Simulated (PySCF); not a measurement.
Mean harmonic wavenumber (cm⁻¹) of eight boron compounds: PBE-D3(BJ) beside PBE0-D3(BJ), computed with PySCF for isolated molecules in the bases named; differences from unrounded values. The eight are the first of their class met in an unordered collection, after screening for sound electronic states; none was chosen by its value. Each level has its own optimised geometry.

```
molecule                           basis  PBE0-D3(BJ)  PBE-D3(BJ)  difference
------------------------------  --------  -----------  ----------  ----------
C₃H₅BF₂, SMILES CB(C(=C)F)F     def2-SVP         1272        1229         -43
C₃H₅BN₂, SMILES C1=NC=CB1N      def2-SVP         1392        1341         -51
C3H3BO2, SMILES C#CB(O)C=O      def2-SVP         1201        1153         -49
C2H4BFO2, SMILES O[C@@H]1COB1F  def2-SVP         1308        1256         -51
C4H8BN, SMILES NB1CC=CC1        def2-SVP         1451        1403         -49
C3H7BN2, SMILES C(B(N)N)=C=C    def2-SVP         1392        1344         -48
C₅H₆BF, SMILES C#CC(B(C)F)=C    def2-SVP         1273        1230         -43
C3H4BFO2, SMILES FB1C=COCO1     def2-SVP         1287        1237         -50
```

PBE-D3(BJ) lies below PBE0-D3(BJ) in 8 and above it in 0 of the eight; the mean signed difference is -48 and the largest -51 cm⁻¹.
